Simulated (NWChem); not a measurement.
System: BH2OCl3; SMILES of its parts ClB(Cl)Cl.O

Here is an NWChem input.

```
start job
memory heap 200 mb stack 900 mb global 1100 mb
geometry units angstroms noautoz
  B      0.044505    -0.000289    -0.085719
  Cl    -0.858516    -1.525860     0.346725
  Cl     1.793110    -0.011861     0.301598
  Cl    -0.838317     1.536996     0.346912
  O     -0.064430     0.000516    -1.738494
  H     -0.587085     0.790909    -1.962959
  H     -0.597355    -0.782962    -1.963013
end
basis spherical
  B library def2-svp
  Cl library def2-svp
  O library def2-svp
  H library def2-svp
end
dft
  xc optx lyp
  iterations 150
  mulliken
end
task dft energy
```

NWChem printed, in part:

```
             Northwest Computational Chemistry Package (NWChem) 7.3.0
             --------------------------------------------------------

 CS  symmetry detected

                             Geometry "geometry" -> ""
                             -------------------------

 Output coordinates in angstroms (scale by  1.889725989 to convert to a.u.)

  No.       Tag          Charge          X              Y              Z
 ---- ---------------- ---------- -------------- -------------- --------------
    1 B                    5.0000     0.04044267    -0.06639533     0.00000000
    2 Cl                  17.0000    -0.84139533     0.38835009    -1.53146116
    3 Cl                  17.0000     1.79822981     0.27704548     0.00000000
    4 Cl                  17.0000    -0.84139533     0.38835009     1.53146116
    5 O                    8.0000    -0.10981723    -1.71592697     0.00000000
    6 H                    1.0000    -0.64307055    -1.92714193     0.78695220
    7 H                    1.0000    -0.64307055    -1.92714193    -0.78695220

 Effective nuclear repulsion energy (a.u.)     346.2950021700

      Symmetry information
      --------------------

 Group name             Cs
 Group number              2
 Group order               2
 No. of unique centers     5

                                 NWChem DFT Module
                                 -----------------

 Summary of "ao basis" -> "ao basis" (spherical)
 ------------------------------------------------------------------------------
       Tag                 Description            Shells   Functions and Types
 ---------------- ------------------------------  ------  ---------------------
 B                          def2-svp                 6       14   3s2p1d
 Cl                         def2-svp                 8       18   4s3p1d
 O                          def2-svp                 6       14   3s2p1d
 H                          def2-svp                 3        5   2s1p

      Symmetry analysis of basis
      --------------------------

        a'         56
        a"         36

            General Information
            -------------------
          SCF calculation type: DFT
          Wavefunction type:  closed shell.
          No. of atoms     :     7
          No. of electrons :    66
           Alpha electrons :    33
            Beta electrons :    33
          Charge           :     0
          Spin multiplicity:     1
          Use of symmetry is: on ; symmetry adaption is: on
          Maximum number of iterations: 150
          AO basis - number of functions:    92
                     number of shells:    42
          Convergence on energy requested:  1.00D-06
          Convergence on density requested:  1.00D-05
          Convergence on gradient requested:  5.00D-04

              XC Information
              --------------
                        Slater Exchange Functional  1.052 local
                      OPTX     Exchange Functional  1.432 non-local
              Lee-Yang-Parr Correlation Functional  1.000

             Grid Information
             ----------------
          Grid used for XC integration:  medium
          Radial quadrature: Mura-Knowles
          Angular quadrature: Lebedev.
          Tag              B.-S. Rad. Rad. Pts. Rad. Cut. Ang. Pts.
          ---              ---------- --------- --------- ---------
          B                   0.85       49           8.0       434
          Cl                  1.00       88          10.0       590
          O                   0.60       49           8.0       434
          H                   0.35       45           9.0       434
          Grid pruning is: on
          Number of quadrature shells:   319
          Spatial weights used:  Erf1

      Superposition of Atomic Density Guess
      -------------------------------------

 Sum of atomic energies:       -1478.16426415

      Non-variational initial energy
      ------------------------------

 Total energy =   -1479.634730
 1-e energy   =   -2731.814814
 2-e energy   =     905.885081
 HOMO         =      -0.396873
 LUMO         =       0.092883

      Symmetry analysis of molecular orbitals - initial
      -------------------------------------------------

  Numbering of irreducible representations:

     1 a'          2 a"

  Orbital symmetries:

     1 a'          2 a'          3 a"          4 a'          5 a'
     6 a'          7 a"          8 a'          9 a'         10 a"
    11 a"         12 a'         13 a'         14 a"         15 a'
    16 a"         17 a'         18 a'         19 a'         20 a"
    21 a'         22 a"         23 a'         24 a'         25 a'
    26 a"         27 a'         28 a'         29 a"         30 a'
    31 a"         32 a'         33 a"         34 a'         35 a'
    36 a"         37 a'         38 a"         39 a'         40 a'
    41 a'         42 a"         43 a'

     ---------------------------------------------
      Total Density - Mulliken Population Analysis
     ---------------------------------------------

    Atom       Charge   Shell Charges
 -----------   ------   -------------------------------------------------------
    1 B    5     4.23   1.99  0.76  0.03  0.97  0.34  0.14
    2 Cl  17    17.38   2.00  1.99  1.22  0.71  5.94  2.18  3.32  0.01
    3 Cl  17    17.35   2.00  1.99  1.22  0.70  5.94  2.19  3.29  0.01
    4 Cl  17    17.38   2.00  1.99  1.22  0.71  5.94  2.18  3.32  0.01
    5 O    8     8.34   1.99  1.08  0.55  2.95  1.75  0.00
    6 H    1     0.66   0.51  0.09  0.06
    7 H    1     0.66   0.51  0.09  0.06

   convergence    iter        energy       DeltaE   RMS-Dens  Diis-err
 ---------------- ----- ----------------- --------- --------- ---------
 d= 0,ls=0.0,diis     1  -1481.4122378870 -1.83D+03  1.76D-02  7.89D-01
 d= 0,ls=0.0,diis     2  -1481.2974616376  1.15D-01  1.19D-02  1.64D+00
 d= 0,ls=0.0,diis     3  -1481.5075356993 -2.10D-01  2.37D-03  6.06D-02
 d= 0,ls=0.0,diis     4  -1481.5146737487 -7.14D-03  6.72D-04  8.82D-03
 d= 0,ls=0.0,diis     5  -1481.5154094189 -7.36D-04  2.07D-04  1.24D-03
  Resetting Diis
 d= 0,ls=0.0,diis     6  -1481.5155234583 -1.14D-04  4.74D-05  2.20D-05
 d= 0,ls=0.0,diis     7  -1481.5155262242 -2.77D-06  2.42D-05  1.28D-06
 d= 0,ls=0.0,diis     8  -1481.5155260834  1.41D-07  1.45D-05  2.26D-06
 d= 0,ls=0.0,diis     9  -1481.5155263974 -3.14D-07  2.28D-06  6.76D-08

         Total DFT energy =    -1481.515526397438
      One electron energy =    -2735.310354736119
           Coulomb energy =     1005.785248295172
    Exchange-Corr. energy =      -98.285422126465
 Nuclear repulsion energy =      346.295002169974

 Numeric. integr. density =       65.999997037524

                  Occupations of the irreducible representations
                  ----------------------------------------------

                     irrep           alpha         beta
                     --------     --------     --------
                     a'               21.0         21.0
                     a"               12.0         12.0

                       DFT Final Molecular Orbital Analysis
                       ------------------------------------

 Vector   31  Occ=2.000000D+00  E=-2.619211D-01  Symmetry=a"
              MO Center= -3.0D-01,  3.2D-01, -6.7D-14, r^2= 4.1D+00
   Bfn.  Coefficient  Atom+Function         Bfn.  Coefficient  Atom+Function
  ----- ------------  ---------------      ----- ------------  ---------------
    27      0.302422  2 Cl pz                63      0.302422  4 Cl pz
    26      0.276123  2 Cl py                62     -0.276123  4 Cl py
    45      0.267563  3 Cl pz                24      0.230745  2 Cl pz
    60      0.230745  4 Cl pz                42      0.216113  3 Cl pz
    23      0.209632  2 Cl py                59     -0.209632  4 Cl py

 Vector   32  Occ=2.000000D+00  E=-2.548443D-01  Symmetry=a'
              MO Center=  9.7D-01,  2.5D-01,  3.0D-15, r^2= 3.3D+00
   Bfn.  Coefficient  Atom+Function         Bfn.  Coefficient  Atom+Function
  ----- ------------  ---------------      ----- ------------  ---------------
    44      0.500185  3 Cl py                41      0.383952  3 Cl py
    38      0.221026  3 Cl py                43     -0.196020  3 Cl px
    25     -0.180912  2 Cl px                61     -0.180912  4 Cl px
    26     -0.177773  2 Cl py                62     -0.177773  4 Cl py
    40     -0.146960  3 Cl px                22     -0.143210  2 Cl px

 Vector   33  Occ=2.000000D+00  E=-2.398014D-01  Symmetry=a"
              MO Center=  3.7D-01,  3.3D-01, -8.4D-15, r^2= 4.2D+00
   Bfn.  Coefficient  Atom+Function         Bfn.  Coefficient  Atom+Function
  ----- ------------  ---------------      ----- ------------  ---------------
    45      0.450754  3 Cl pz                42      0.344700  3 Cl pz
    25      0.320444  2 Cl px                61     -0.320444  4 Cl px
    22      0.241431  2 Cl px                58     -0.241431  4 Cl px
    39      0.197677  3 Cl pz                27     -0.151135  2 Cl pz
    63     -0.151135  4 Cl pz                19      0.138357  2 Cl px

 Vector   34  Occ=0.000000D+00  E=-3.390129D-02  Symmetry=a'
              MO Center= -7.7D-01, -2.0D+00,  9.2D-15, r^2= 3.1D+00
   Bfn.  Coefficient  Atom+Function         Bfn.  Coefficient  Atom+Function
  ----- ------------  ---------------      ----- ------------  ---------------
    71      0.868442  5 O  s                 84     -0.870943  6 H  s
    89     -0.870943  7 H  s                 75     -0.284094  5 O  px
    70      0.226770  5 O  s                 72     -0.213805  5 O  px
     3      0.187683  1 B  s                 83     -0.185276  6 H  s
    88     -0.185276  7 H  s                 76     -0.177101  5 O  py

 Vector   35  Occ=0.000000D+00  E= 2.488816D-02  Symmetry=a"
              MO Center= -6.7D-01, -1.8D+00, -1.2D-14, r^2= 3.4D+00
   Bfn.  Coefficient  Atom+Function         Bfn.  Coefficient  Atom+Function
  ----- ------------  ---------------      ----- ------------  ---------------
    84      1.188942  6 H  s                 89     -1.188942  7 H  s
    77     -0.552096  5 O  pz                 9     -0.391216  1 B  pz
    74     -0.353803  5 O  pz                 6      0.250541  1 B  pz
    83      0.232507  6 H  s                 88     -0.232507  7 H  s
    18     -0.159427  2 Cl s                 54      0.159427  4 Cl s

 Vector   36  Occ=0.000000D+00  E= 6.090123D-02  Symmetry=a'
              MO Center=  2.7D-02,  2.9D-01,  3.9D-14, r^2= 2.9D+00
   Bfn.  Coefficient  Atom+Function         Bfn.  Coefficient  Atom+Function
  ----- ------------  ---------------      ----- ------------  ---------------
     8      0.854281  1 B  py                 5     -0.660280  1 B  py
     2      0.384161  1 B  s                 27     -0.308332  2 Cl pz
    43      0.307297  3 Cl px                63      0.308332  4 Cl pz
    44     -0.262425  3 Cl py                84      0.256698  6 H  s
    89      0.256698  7 H  s                 76      0.231768  5 O  py

     ---------------------------------------------
      Total Density - Mulliken Population Analysis
     ---------------------------------------------

    Atom       Charge   Shell Charges
 -----------   ------   -------------------------------------------------------
    1 B    5     4.89   1.99  0.83 -0.08  1.53  0.44  0.18
    2 Cl  17    17.18   2.00  1.98  1.27  0.68  5.93  2.18  3.11  0.02
    3 Cl  17    17.12   2.00  1.98  1.27  0.67  5.93  2.19  3.06  0.02
    4 Cl  17    17.18   2.00  1.98  1.27  0.68  5.93  2.18  3.11  0.02
    5 O    8     8.00   1.99  1.11  0.52  2.90  1.48  0.01
    6 H    1     0.82   0.66  0.08  0.08
    7 H    1     0.82   0.66  0.08  0.08

     -------------------------------------------
      Total Density - Lowdin Population Analysis
     -------------------------------------------

    Atom       Charge   Shell Charges
 -----------   ------   -------------------------------------------------------
    1 B    5     5.68   1.96  0.59  0.28  1.43  1.00  0.42
    2 Cl  17    16.92   2.00  1.96  1.03  0.75  5.82  2.28  3.06  0.02
    3 Cl  17    16.89   2.00  1.95  1.03  0.74  5.82  2.28  3.03  0.02
    4 Cl  17    16.92   2.00  1.96  1.03  0.75  5.82  2.28  3.06  0.02
    5 O    8     7.81   1.97  0.86  0.52  2.68  1.76  0.02
    6 H    1     0.89   0.54  0.18  0.18
    7 H    1     0.89   0.54  0.18  0.18

     Multipole analysis of the density
     ---------------------------------

     L   x y z        total         alpha         beta         nuclear
     -   - - -        -----         -----         ----         -------
     0   0 0 0     -0.000000    -33.000000    -33.000000     66.000000

     1   1 0 0     -0.693494     -0.346747     -0.346747     -0.000000
     1   0 1 0     -1.717663     -0.858832     -0.858832      0.000000
     1   0 0 1      0.000000      0.000000      0.000000      0.000000

     2   2 0 0    -37.776117   -161.683531   -161.683531    285.590944
     2   1 1 0      3.190348     -0.783529     -0.783529      4.757406
     2   1 0 1     -0.000000     -0.000000     -0.000000      0.000000
     2   0 2 0    -30.790749    -82.241405    -82.241405    133.692060
     2   0 1 1      0.000000      0.000000      0.000000      0.000000
     2   0 0 2    -37.277737   -163.233547   -163.233547    289.189357
```

Level: OLYP/def2-SVP. All runs use the structure optimised with PBE0/def2-SVP.
